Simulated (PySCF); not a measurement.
# Finite-field polarisability of Ga⁻ (gallium, charge -1)

[Ar] 3d10 4s2 4p2, high-spin 3P determinant. All numbers are calculated (PySCF 2.14, no relativity, point nucleus, in dyall-av2z (16s12p8d, 92 functions)). Frozen: [Ar] 3d10. Energy changes in a uniform field (μhartree):

```json
{"axis": "x", "F (au)": "0.0014", "HF": "-101.431", "MP2": "-94.528", "CCSD": "-95.847", "CCSD(T)": "-95.729"}
{"axis": "x", "F (au)": "0.0028", "HF": "-405.600", "MP2": "-378.046", "CCSD": "-383.278", "CCSD(T)": "-382.803"}
{"axis": "y", "F (au)": "0.00081", "HF": "-99.757", "MP2": "-90.898", "CCSD": "-94.521", "CCSD(T)": "-94.322"}
{"axis": "y", "F (au)": "0.00162", "HF": "-400.602", "MP2": "-363.423", "CCSD": "-378.383", "CCSD(T)": "-377.426"}
{"axis": "z", "F (au)": "0.00081", "HF": "-99.757", "MP2": "-90.898", "CCSD": "-94.521", "CCSD(T)": "-94.322"}
{"axis": "z", "F (au)": "0.00162", "HF": "-400.602", "MP2": "-363.423", "CCSD": "-378.383", "CCSD(T)": "-377.426"}
```

(1) Derive α along x at CCSD(T) from the two fields.

(2) And the mean polarisability at each level?

The polarisability of an anion needs two sets of diffuse s and p functions; this basis lacks them, so these values show the method and not the converged property.

A double-zeta set is small for polarisabilities.

Answers

(1) With ΔE = −αF²/2 − γF⁴/24, α = −(16 ΔE(F) − ΔE(2F))/(6F²) = 97.69 bohr³.

(2) HF 237.0, MP2 216.9, CCSD 224.6, CCSD(T) 224.2 bohr³.
